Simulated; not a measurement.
FGeH4In (`[F][GeH2][InH2]`). Total charge 0; spin multiplicity 1. In takes the def2 core potential.

Z-matrix (Å, degrees):
```
Ge
In 1 2.616
F 1 1.757 2 108.3
H 1 1.545 2 115.3 3 -116.6
H 1 1.545 2 115.3 3 116.5
H 2 1.727 1 118.5 3 179.8
H 2 1.721 1 120.3 3 -0.2
```

What are the harmonic wavenumbers in cm⁻¹ at PBE0-D4/def2-TZVP (finite differences of forces, unscaled)? (Best estimate.)

Computed: 70, 112, 207, 317, 330, 506, 587, 668, 671, 764, 861, 1806, 1828, 2108, 2119.

Is this a minimum?

Yes, all 15 modes are real.

Give the ideal-gas thermochemistry at 298.15 K and 1 bar (rigid rotor, harmonic oscillator; point group Cs, symmetry number 1).

Zero-point energy 77.5 kJ/mol; H(298) − E = 96.9 kJ/mol; entropy 350.4 J/(mol·K), of which translation 175.6, rotation 115.0, vibration 59.8; G(298) − E = -7.5 kJ/mol. Modes under 100 cm⁻¹ are hindered rotations or soft bends, so the harmonic entropy is rough.

And at 400, 500, 600, 800 and 1000 K?


```csv
T (K),H − E (kJ/mol),S (J/mol/K),G − E (kJ/mol)
400,107.1,379.6,-44.7
500,118.1,404.0,-84.0
600,129.8,425.4,-125.5
800,155.1,461.7,-214.3
1000,182.1,491.8,-309.7
```

Wall times of runs on this molecule (7 atoms): PBE0-D4/def2-TZVP relaxation, 90 s; PBE0-D4/def2-TZVP vibrational analysis, 2.5 min. They ran on 2 threads of Arm Neoverse V1. The hosts were shared, so the times are rough. The program was a development build.
